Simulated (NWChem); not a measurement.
```tsv
	SMILES	formula	geometry optimised at
A	[InH]([Cl])[O]C	CH4ClInO	PBE0/def2-SVP
B	[AlH]([CH3])[S]C	C2H7AlS	B3LYP/6-31G* (spherical d)
C	[OH][SnH]([F])[F]	SnH2OF2	PBE0/def2-SVP
D	[OH2]->[Au][Cl]	AuH2OCl	PBE0/def2-SVP
```

### Question
Rank by dipole moment, lowest first, as NWChem gives it at M05-2X/def2-SVP; def2 core potentials past Kr. Flexible species stand in one conformer each, which need not be the lowest.

### Answer
B (0.96 D), C (1.90 D), A (3.32 D), D (7.83 D)
